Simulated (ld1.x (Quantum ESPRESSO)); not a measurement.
U (Z = 92) RRKJ: all-electron and pseudo phase curves

```
Element                 : uranium
Generator               : ld1.x (Quantum ESPRESSO) 7.5
Type                    : norm-conserving RRKJ (Kleinman–Bylander form)
Functional              : LDA (PZ)
Relativity              : fully relativistic
Frozen core             : [Xe] 4f14 5d10
Valence charge          : 14
Reference configuration : 5f3 6s2 6p6 6d1 7s2 7p0
Partial waves           : 6s (bound): rc 1.55 bohr; 6d (bound): rc 4.20 bohr; 5f (bound): rc 1.15 bohr; 6p (bound): rc 1.65 bohr
Local potential         : the p channel
Core correction         : Bessel-smoothed model core inside 0.90 bohr
rho0                    : 0.02
```

Open shells are filled in proportion to 2j + 1 (rel_dist='average').

Occupied shells without a wave of their own: 7s. They enter only through the test configuration that unscreens the potential, and ld1.x also counts them in the model core charge.

The phase is arctan(r·u′/u) with u = r·R(r), unwrapped; energies in Ry, scanned from -6 to 5 Ry. A pole is an energy at which the radial function vanishes at the test radius. The pseudo phase is shifted by a multiple of π to meet the all-electron one at the reference energy, and phase errors are pseudo minus all-electron; the curves can meet again beyond the range given. Levels narrower than the energy grid can be missing from the lists of poles.

| channel | radius (bohr) | reference energy (Ry) | poles, all-electron | poles, pseudo | unbroken range about the reference energy with phases within 0.05 rad | phase error 1 Ry above the reference energy (rad) |
| --- | --- | --- | --- | --- | --- | --- |
| s | 4.52 | -3.51 | 0.14, 3.10 | 0.12, 2.89 | below -0.5 | -0.000 |
| p1/2 | 4.52 | -2.21 | 0.66, 3.77 | -1.72, 0.86, 3.95 | not even at the reference energy | -3.131 |
| p3/2 | 4.52 | -1.55 | -1.54, 0.99, 4.31 | -1.72, 0.86, 3.95 | not even at the reference energy | -0.022 |
| d3/2 | 4.52 | -0.21 | -0.04, 2.14 | -0.04, 2.32 | below 0.6 | +0.142 |
| d5/2 | 4.52 | -0.17 | 0.03, 2.24 | 0.03, 2.37 | below 0.7 | +0.089 |
| f5/2 | 4.52 | -0.28 | -0.27, 1.53, 4.22 | -0.27, 1.56, 4.39 | below 2.4 | +0.023 |
| f7/2 | 4.52 | -0.22 | -0.20, 1.56, 4.26 | -0.20, 1.58, 4.43 | below 2.4 | +0.019 |

An occupied level of the Bessel-basis test differs from the generator's by 0.76 Ry, so cutoffs and ghosts were not judged. The potential misses its own reference levels by up to 6.5 eV, so it is not fit for use. ld1.x takes every shell without a wave as core, so the model core holds the 7s electrons as well and exchange and correlation see them twice. This cancels in the reference configuration, but the file is broken for other ones, and its errors say nothing about a proper core correction.

Phases in the f5/2 channel:

```json
{"E (Ry)": "-6.00", "all-electron": "1.482", "pseudo": "1.482"}
{"E (Ry)": "-5.48", "all-electron": "1.478", "pseudo": "1.478"}
{"E (Ry)": "-4.96", "all-electron": "1.474", "pseudo": "1.474"}
{"E (Ry)": "-4.44", "all-electron": "1.468", "pseudo": "1.468"}
{"E (Ry)": "-3.92", "all-electron": "1.462", "pseudo": "1.462"}
{"E (Ry)": "-3.40", "all-electron": "1.455", "pseudo": "1.455"}
{"E (Ry)": "-2.88", "all-electron": "1.446", "pseudo": "1.446"}
{"E (Ry)": "-2.36", "all-electron": "1.434", "pseudo": "1.434"}
{"E (Ry)": "-1.84", "all-electron": "1.418", "pseudo": "1.418"}
{"E (Ry)": "-1.32", "all-electron": "1.394", "pseudo": "1.394"}
{"E (Ry)": "-0.80", "all-electron": "1.354", "pseudo": "1.354"}
{"E (Ry)": "-0.28", "all-electron": "-1.366", "pseudo": "-1.365"}
{"E (Ry)": "0.24", "all-electron": "-2.045", "pseudo": "-2.044"}
{"E (Ry)": "0.76", "all-electron": "-3.889", "pseudo": "-3.869"}
{"E (Ry)": "1.28", "all-electron": "-4.624", "pseudo": "-4.618"}
{"E (Ry)": "1.80", "all-electron": "-4.784", "pseudo": "-4.775"}
{"E (Ry)": "2.32", "all-electron": "-4.992", "pseudo": "-4.955"}
{"E (Ry)": "2.84", "all-electron": "-7.083", "pseudo": "-6.650"}
{"E (Ry)": "3.36", "all-electron": "-7.710", "pseudo": "-7.674"}
{"E (Ry)": "3.88", "all-electron": "-7.814", "pseudo": "-7.796"}
{"E (Ry)": "4.40", "all-electron": "-7.872", "pseudo": "-7.854"}
{"E (Ry)": "4.92", "all-electron": "-7.930", "pseudo": "-7.903"}
```

Run time: the run behind this took 11 s of wall time on one thread (processor not recorded).
